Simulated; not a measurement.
The mean radii <r> (bohr) of the occupied orbitals of an atom or ion are listed with their occupations. All-electron calculation, non-relativistic Kohn-Sham, TASK exchange with Perdew-Wang LDA correlation, spin-polarised, spherical densities, point nucleus; meta-GGA in the generalised Kohn-Sham scheme. Program: a radial shooting solver on a logarithmic mesh with Libxc functionals.

| orbital | occ. | <r> |
|---|---|---|
| 1s up | 1 | 0.01527 |
| 1s down | 1 | 0.01527 |
| 2s up | 1 | 0.06375 |
| 2s down | 1 | 0.06375 |
| 2p up | 3 | 0.05371 |
| 2p down | 3 | 0.05371 |
| 3s up | 1 | 0.1578 |
| 3s down | 1 | 0.1578 |
| 3p up | 3 | 0.1494 |
| 3p down | 3 | 0.1494 |
| 3d up | 5 | 0.1291 |
| 3d down | 5 | 0.1290 |
| 4s up | 1 | 0.3323 |
| 4s down | 1 | 0.3323 |
| 4p up | 3 | 0.3304 |
| 4p down | 3 | 0.3304 |
| 4d up | 5 | 0.3239 |
| 4d down | 5 | 0.3239 |
| 4f up | 7 | 0.3057 |
| 4f down | 7 | 0.3056 |
| 5s up | 1 | 0.6750 |
| 5s down | 1 | 0.6743 |
| 5p up | 3 | 0.6992 |
| 5p down | 3 | 0.6984 |
| 5d up | 5 | 0.7641 |
| 5d down | 5 | 0.7633 |
| 6s up | 1 | 1.534 |
| 6s down | 1 | 1.554 |
| 6p up | 3 | 1.704 |
| 6p down | 3 | 1.732 |
| 5f up | 7 | 1.036 |
| 5f down | 4 | 1.052 |

Name the element and its charge. Open shells, if any, are filled with parallel spins first.

Answer. Z = 99, einsteinium, charge +2: Es2+ in [Rn] 5f11. The 1s radius gives Z: for a bare nucleus <r> = 1.5/Z, 0.01515 bohr for Z = 99, and screening makes it slightly larger (0.01527 here). The occupations add up to 97, and the charge is Z minus that.

Time and hardware: the calculation behind this took 0.32 s (wall time) on one thread of Arm Neoverse N1. The host was shared with other jobs, which can slow a run.
